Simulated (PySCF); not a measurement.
# Steps of a relaxation of [Hg(CN)3]−

[Hg(CN)3]− (singlet). PySCF 2.14.0, RKS PBE0, Hg def2-SVP with ECP60, C def2-SVP, N def2-SVP; non-relativistic Hamiltonian with scalar-relativistic core potentials where named; density fitting; no spin-orbit coupling. Origin of the start: template. Columns: position (Å) and force (eV/Å). Energies are counted from the last step; some of the 5 steps are shown. Forces carry noise of the integration grid, about 0.01 to 0.03 eV/Å.

Run from Python with OMP_NUM_THREADS=2. Where DIIS fails, smearing, a level shift and second-order steps follow.
It took 17 s on 2 threads of Intel(R) Xeon(R) Platinum 8488C (Sapphire Rapids), on a shared host, from the converged density of the start.

```xyz
7
step 0  E = 0.124 eV
Hg    0.0000    0.0000    0.0000     0.00    0.00    0.00
C     2.0710    0.0000    0.0000     1.76    0.00    0.00
N     3.2410    0.0000    0.0000    -0.69    0.00    0.00
C    -1.0355    1.7935    0.0000    -0.88    1.53    0.00
N    -1.6205    2.8068    0.0000     0.34   -0.59    0.00
C    -1.0355   -1.7935    0.0000    -0.88   -1.53    0.00
N    -1.6205   -2.8068    0.0000     0.34    0.59    0.00
```

```xyz
7
step 1  E = 0.028 eV
Hg    0.0000    0.0000    0.0000     0.01    0.00    0.00
C     2.1225    0.0000    0.0000    -0.85    0.00    0.00
N     3.2776    0.0000    0.0000     1.17    0.00    0.00
C    -1.0613    1.8382    0.0000     0.42   -0.73    0.00
N    -1.6388    2.8384    0.0000    -0.58    1.01    0.00
C    -1.0613   -1.8382    0.0000     0.42    0.73    0.00
N    -1.6387   -2.8385    0.0000    -0.58   -1.01    0.00
```

```xyz
7
step 3  E = 0.000 eV
Hg    0.0000    0.0000    0.0000     0.01    0.00    0.00
C     2.1488    0.0000    0.0000     0.02    0.00    0.00
N     3.3133    0.0000    0.0000    -0.03    0.00    0.00
C    -1.0744    1.8610    0.0000    -0.02    0.02    0.00
N    -1.6567    2.8694    0.0000     0.01   -0.02    0.00
C    -1.0744   -1.8610    0.0000    -0.02   -0.02    0.00
N    -1.6566   -2.8694    0.0000     0.01    0.02    0.00
```

Problem. Where does the relaxation end?

Solution. It converges at step 4 in D3h:
```xyz
7
step 4  E = 0
Hg    0.0000    0.0000    0.0000
C     2.1488    0.0000    0.0000
N     3.3130    0.0000    0.0000
C    -1.0744    1.8609    0.0000
N    -1.6565    2.8692    0.0000
C    -1.0744   -1.8610    0.0000
N    -1.6565   -2.8692    0.0000
```

Problem. How did the contacts change?

Solution. 
| contact | start (Å) | end (Å) |
| --- | --- | --- |
| Hg1–C2 (CN) | 2.071 | 2.149 |
| Hg1–C4 (CN) | 2.071 | 2.149 |
| Hg1–C6 (CN) | 2.071 | 2.149 |
